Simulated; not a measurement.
All-electron atom: Rg in [Rn] 5f14 6d10 7s1 (a chosen configuration; the ground configuration is not known).

Calculated with a radial shooting solver on a logarithmic mesh with Libxc functionals: scalar-relativistic Kohn-Sham, TASK exchange with Perdew-Wang LDA correlation, spin-polarised, spherical densities, finite nucleus; open shells are filled with parallel spins first (spin-orbit coupling, left out, can overturn this in heavy ions); meta-GGA in the generalised Kohn-Sham scheme; Fermi nuclear charge, rms radius 6.05 fm (estimated from 0.836 A^(1/3) + 0.57 fm).

Energy parts (eV):
total: -1245888.13
kinetic: 1636052.43
electron-nucleus: -3309564.96
Hartree: 445730.82
exchange-correlation: -18106.42

Orbitals (lengths in bohr, moments of r in powers of bohr; r(90%) holds 90 % of the orbital's charge):
[
 {"orbital": "1s up", "occ.": "1", "eigenvalue (eV)": "-187702.4", "r(90%)": "0.0190"},
 {"orbital": "1s down", "occ.": "1", "eigenvalue (eV)": "-187702.4", "r(90%)": "0.0190"},
 {"orbital": "2s up", "occ.": "1", "eigenvalue (eV)": "-38087.62", "r(90%)": "0.0663"},
 {"orbital": "2s down", "occ.": "1", "eigenvalue (eV)": "-38087.62", "r(90%)": "0.0663"},
 {"orbital": "2p up", "occ.": "3", "eigenvalue (eV)": "-28806.78", "r(90%)": "0.0693"},
 {"orbital": "2p down", "occ.": "3", "eigenvalue (eV)": "-28806.78", "r(90%)": "0.0693"},
 {"orbital": "3s up", "occ.": "1", "eigenvalue (eV)": "-10197.70", "r(90%)": "0.161"},
 {"orbital": "3s down", "occ.": "1", "eigenvalue (eV)": "-10197.69", "r(90%)": "0.161"},
 {"orbital": "3p up", "occ.": "3", "eigenvalue (eV)": "-7714.295", "r(90%)": "0.178"},
 {"orbital": "3p down", "occ.": "3", "eigenvalue (eV)": "-7714.286", "r(90%)": "0.178"},
 {"orbital": "3d up", "occ.": "5", "eigenvalue (eV)": "-6171.931", "r(90%)": "0.169"},
 {"orbital": "3d down", "occ.": "5", "eigenvalue (eV)": "-6171.926", "r(90%)": "0.169"},
 {"orbital": "4s up", "occ.": "1", "eigenvalue (eV)": "-2901.596", "r(90%)": "0.334"},
 {"orbital": "4s down", "occ.": "1", "eigenvalue (eV)": "-2901.579", "r(90%)": "0.334"},
 {"orbital": "4p up", "occ.": "3", "eigenvalue (eV)": "-2095.484", "r(90%)": "0.376"},
 {"orbital": "4p down", "occ.": "3", "eigenvalue (eV)": "-2095.462", "r(90%)": "0.376"},
 {"orbital": "4d up", "occ.": "5", "eigenvalue (eV)": "-1506.534", "r(90%)": "0.397"},
 {"orbital": "4d down", "occ.": "5", "eigenvalue (eV)": "-1506.513", "r(90%)": "0.397"},
 {"orbital": "4f up", "occ.": "7", "eigenvalue (eV)": "-954.8270", "r(90%)": "0.390"},
 {"orbital": "4f down", "occ.": "7", "eigenvalue (eV)": "-954.8104", "r(90%)": "0.390"},
 {"orbital": "5s up", "occ.": "1", "eigenvalue (eV)": "-743.6651", "r(90%)": "0.651"},
 {"orbital": "5s down", "occ.": "1", "eigenvalue (eV)": "-743.6436", "r(90%)": "0.651"},
 {"orbital": "5p up", "occ.": "3", "eigenvalue (eV)": "-475.9865", "r(90%)": "0.757"},
 {"orbital": "5p down", "occ.": "3", "eigenvalue (eV)": "-475.9623", "r(90%)": "0.756"},
 {"orbital": "5d up", "occ.": "5", "eigenvalue (eV)": "-261.5896", "r(90%)": "0.870"},
 {"orbital": "5d down", "occ.": "5", "eigenvalue (eV)": "-261.5553", "r(90%)": "0.871"},
 {"orbital": "5f up", "occ.": "7", "eigenvalue (eV)": "-64.1299", "r(90%)": "1.11"},
 {"orbital": "5f down", "occ.": "7", "eigenvalue (eV)": "-64.1019", "r(90%)": "1.11"},
 {"orbital": "6s up", "occ.": "1", "eigenvalue (eV)": "-130.1003", "r(90%)": "1.35"},
 {"orbital": "6s down", "occ.": "1", "eigenvalue (eV)": "-130.1057", "r(90%)": "1.35"},
 {"orbital": "6p up", "occ.": "3", "eigenvalue (eV)": "-58.5681", "r(90%)": "1.73"},
 {"orbital": "6p down", "occ.": "3", "eigenvalue (eV)": "-58.5737", "r(90%)": "1.73"},
 {"orbital": "6d up", "occ.": "5", "eigenvalue (eV)": "-6.7340", "r(90%)": "2.85"},
 {"orbital": "6d down", "occ.": "5", "eigenvalue (eV)": "-6.1544", "r(90%)": "2.77"},
 {"orbital": "7s up", "occ.": "1", "eigenvalue (eV)": "-9.6017", "r(90%)": "3.64"}
]

The highest occupied level is 6d down at -6.154 eV. The electron density at the nucleus is 3.723e+07 e/bohr^3 (large components only). Summed over all electrons, <r^2> = 76.16 bohr^2, which gives a Langevin (diamagnetic) susceptibility term of -60.3 x 10^-6 cm^3/mol.

Empty levels of this run are not shown, since the potential may be unsettled where no density lies.

Timing: the calculation behind this took 0.33 s on one thread (processor not recorded).
